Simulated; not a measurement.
Values are calculated unless marked as measured or tabulated.
All-electron atom: Lr+ in [Rn] 5f14 7s1.5 6f0.5 (fractional occupations, a model configuration).

Level of theory: scalar-relativistic Kohn-Sham, r2SCAN, spin-unpolarised, spherical densities, finite nucleus; meta-GGA in the generalised Kohn-Sham scheme; Fermi nuclear charge, rms radius 5.95 fm (estimated from 0.836 A^(1/3) + 0.57 fm) (a radial shooting solver on a logarithmic mesh with Libxc functionals).

Energy parts (Ry):
total: -74992.4519
kinetic: 93229.5937
electron-nucleus: -194417.8216
Hartree: 27359.2258
exchange-correlation: -1163.4498

Orbitals (lengths in bohr, moments of r in powers of bohr; <r^-3> diverges for s and p1/2):
| orbital | occ. | eigenvalue (Ry) | <r> | <r^-3> | <r^4> | <1/r> |
|---|---|---|---|---|---|---|
| 1s | 2 | -11312.83 | 0.01142 | - | 1.045e-07 | 153.0 |
| 2s | 2 | -2217.177 | 0.04789 | - | 0.00001344 | 36.17 |
| 2p | 6 | -1756.044 | 0.04633 | 78170 | 0.00001405 | 27.99 |
| 3s | 2 | -581.0900 | 0.1240 | - | 0.0004727 | 13.15 |
| 3p | 6 | -455.9196 | 0.1311 | 19880 | 0.0006260 | 10.91 |
| 3d | 10 | -365.6913 | 0.1202 | 1955 | 0.0004942 | 9.950 |
| 4s | 2 | -158.6093 | 0.2657 | - | 0.009037 | 5.761 |
| 4p | 6 | -117.8361 | 0.2913 | 5549 | 0.01344 | 4.896 |
| 4d | 10 | -83.27306 | 0.3010 | 508.6 | 0.01648 | 4.405 |
| 4f | 14 | -49.05772 | 0.2898 | 117.8 | 0.01624 | 4.059 |
| 5s | 2 | -37.77366 | 0.5373 | - | 0.1449 | 2.668 |
| 5p | 6 | -24.67397 | 0.6115 | 1447 | 0.2497 | 2.251 |
| 5d | 10 | -12.64589 | 0.7026 | 113.0 | 0.4713 | 1.900 |
| 5f | 14 | -1.68067 | 0.9848 | 14.83 | 2.927 | 1.351 |
| 6s | 2 | -6.10035 | 1.176 | - | 3.450 | 1.135 |
| 6p | 6 | -3.04681 | 1.495 | 219.6 | 9.649 | 0.8647 |
| 6f | 0.5 | -0.14230 | 10.68 | 0.01023 | 22610 | 0.1058 |
| 7s | 1.5 | -0.97707 | 3.120 | - | 174.9 | 0.4006 |

The highest occupied level is 6f at -1.936 eV. The density falls to 0.001 e/bohr^3 at r = 4.37 bohr.

Timing: the run behind this took 0.2 s on one thread (processor not recorded).
